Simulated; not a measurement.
Series GaX3: PBE0-D4/def2-TZVP single points on relaxed structures, gas phase. Core potentials for I, no spin–orbit coupling. Binding counts from free atoms in the multiplicity of their measured ground term, without zero-point energy. A dash marks a value that wasn't run or was left out as unsound. The structures are stationary points that may keep the symmetry of their start. Remarks come from the PBE and PBE0 runs and from stability tests at other levels; not every state was tested. HOMO above LUMO (over both spins in singlets and doublets, within one spin in higher multiplets; at PBE or PBE0), or a gap under 0.15 eV within one spin, warns that the state may not be the lowest or that an electron is smeared out.

(1) Estimate the order by binding per atom (eV), lowest first.
A. GaCl3 (singlet)
B. GaI3 (singlet)
C. GaBr3 (singlet)
D. Ga(OMe)3 (C3H9GaO3) (singlet)
E. GaMe3 (C3H9Ga) (singlet)
F. Ga(NH2)3 (GaN3H6) (singlet)
G. GaF3 (singlet)
H. GaH3 (singlet)

(1) H (2.08), B (2.14), C (2.53), A (2.86), F (3.33), G (3.55), E (3.69), D (3.87).

In full:

| species | atoms | state | geometry | HOMO (eV) | LUMO (eV) | gap (eV) | vertical IE (eV) | vertical triplet (eV) | binding per atom (eV) | point group (within 0.1 Å) | remarks |
| --- | --- | --- | --- | --- | --- | --- | --- | --- | --- | --- | --- |
| GaBr3 | 4 | singlet | PBE-D4/def2-SVP | -8.71 | -2.43 | 6.29 | 10.57 | 4.74 | 2.53 | D3h | – |
| GaF3 | 4 | singlet | PBE-D4/def2-TZVP | -11.74 | -2.56 | 9.18 | 14.31 | – | 3.55 | D3h | gap within one spin near zero at PBE or PBE0 (+1 doublet), gap within one spin near zero at PBE or PBE0 (triplet), HOMO above LUMO (triplet) |
| GaH3 | 4 | singlet | r2SCAN-D4/def2-TZVP | -8.60 | -1.82 | 6.78 | 11.17 | 4.81 | 2.08 | D3h | gap within one spin near zero at PBE or PBE0 (+1 doublet), HOMO above LUMO (+1 doublet), gap within one spin near zero at PBE or PBE0 (triplet), HOMO above LUMO (triplet) |
| GaI3 | 4 | singlet | r2SCAN-D4/def2-SVP | -7.78 | -2.57 | 5.21 | 9.44 | 3.82 | 2.14 | D3h | – |
| GaCl3 | 4 | singlet | PBE0-D4/def2-SVP | -9.46 | -2.04 | 7.42 | 11.50 | 5.71 | 2.86 | D3h | – |
| Ga(OH)3 (GaO3H3) | 7 | singlet | PBE-D4/def2-SVP | -8.95 | -1.05 | 7.89 | 11.23 | 5.93 | 3.59 | C3h | gap within one spin near zero at PBE or PBE0 (+1 doublet), HOMO above LUMO (+1 doublet), gap within one spin near zero at PBE or PBE0 (triplet), HOMO above LUMO (triplet) |
| Ga(NH2)3 (GaN3H6) | 10 | singlet | PBE0-D4/def2-SVP | -6.65 | 0.21 | 6.87 | 8.71 | 5.16 | 3.33 | C3v | gap within one spin near zero at PBE or PBE0 (+1 doublet), HOMO above LUMO (+1 doublet), gap within one spin near zero at PBE or PBE0 (triplet), HOMO above LUMO (triplet) |
| GaMe3 (C3H9Ga) | 13 | singlet | r2SCAN-D4/def2-SVP | -7.44 | -0.49 | 6.95 | 9.44 | 5.11 | 3.69 | – | gap within one spin near zero at PBE or PBE0 (+1 doublet), HOMO above LUMO (+1 doublet), gap within one spin near zero at PBE or PBE0 (triplet), HOMO above LUMO (triplet) |
| Ga(OMe)3 (C3H9GaO3) | 16 | singlet | PBE-D4/def2-SVP | -7.81 | -0.84 | 6.97 | 9.63 | 5.17 | 3.87 | – | gap within one spin near zero at PBE or PBE0 (+1 doublet), HOMO above LUMO (+1 doublet), gap within one spin near zero at PBE or PBE0 (triplet), HOMO above LUMO (triplet) |

The gap (eV) runs from 5.21 (GaI3) to 9.18 (GaF3). The vertical IE (eV) runs from 8.71 (Ga(NH2)3) to 14.31 (GaF3). The vertical triplet (eV) runs from 3.82 (GaI3) to 5.93 (Ga(OH)3).

Wall time of the runs, where recorded: r2SCAN-D4/def2-TZVP relaxation (4 atoms), 1.4 s on 4 threads; PBE-D4/def2-SVP relaxation (3 runs, 4 to 16 atoms), 2.6 to 8 s each on 2 to 4 threads; PBE-D4/def2-TZVP relaxation (4 atoms), 4.2 s on 4 threads; PBE0-D4/def2-SVP relaxation (2 runs, 4 to 10 atoms), 2.9 to 8 s each on 4 threads; r2SCAN-D4/def2-SVP relaxation (2 runs, 4 to 13 atoms), 6 to 6.5 s each on 2 to 4 threads; PBE0-D4/def2-TZVP single point (27 runs, 4 to 16 atoms), 0.35 to 42 s each on 2 to 4 threads. They ran on various AMD EPYC, Arm Neoverse and Intel Xeon processors. Launch command of the longest: `dft run in.yaml --threads 4 --pin off --events-out ev --progress --plain --max-ram 8704MiB`. The times give a sense of scale, and aren't a controlled comparison. The hosts were shared, so the times are rough. The program was a development build.
